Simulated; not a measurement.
Values are calculated unless marked as measured or tabulated.
Correlation energies from several functionals, in hartree. Species: Ga+ [Ar] 3d10 4s2; Si4+ [Ne]; C5+ 1s1; Rf2+ [Rn] 5f14 7s2. Level of theory: non-relativistic Kohn-Sham, exchange-only B88, spin-polarised, spherical densities, point nucleus (a radial shooting solver on a logarithmic mesh with Libxc functionals). Every spin shell is full or empty, so the densities are truly spherical. Functionals are evaluated on that one density, not self-consistently.

functional,Ga+,Si4+,C5+,Rf2+
PW92,-2.7128,-0.87674,-0.042943,-11.118
Wigner,-1.5953,-0.53531,0,-5.5501
Chachiyo,-2.6720,-0.86195,-0.042506,-11.008
PBEsol,-1.6398,-0.45956,-0.0087154,-7.4468
P86,-1.6270,-0.44392,0.0028492,-7.4918
PW91,-1.5540,-0.43328,-0.0085400,-7.1579
AM05,-2.4991,-0.79159,-0.037477,-10.535
OP (B88),-1.4029,-0.43393,0,-5.6223
TPSS,-1.4340,-0.39291,0,-6.6885
revTPSS,-1.4571,-0.40172,0,-6.7359
r2SCAN,-1.4590,-0.38200,0,-6.7694

Run times: 4 timed runs behind this took 0.09 to 0.52 s of wall time each, on one thread (processor not recorded).
